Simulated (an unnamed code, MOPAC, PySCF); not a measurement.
Constitutional and geometric isomers with formula CH2B2. Isolated molecules, 0 K electronic values unless said otherwise. Strings in code marks are SMILES.

Quantity: electronic energy of isomers of CH2B2 relative to `B=C=B`, in kcal/mol. The restricted reference of `B1=CB1` is unstable towards unrestricted orbitals. Semi-empirical values (MOPAC) are differences of heats of formation.

Level 1: frozen-core MP2/cc-pVTZ // B3LYP-D3(BJ)/def2-TZVP (unnamed code)
Level 2: B3LYP/6-31G* // B3LYP-D3(BJ)/def2-TZVP (PySCF)
Level 3: PBE/6-31G* // B3LYP-D3(BJ)/def2-TZVP (PySCF)
Level 4: PM7 // B3LYP-D3(BJ)/def2-TZVP (MOPAC)

| species | level 2 | level 3 | level 4 |
|---|---|---|---|
| `B1=CB1` | 26.9 | 21.2 | 10.8 |

Problem. What does level 1 give for each?

Solution. 
- `B1=CB1`: 21.7
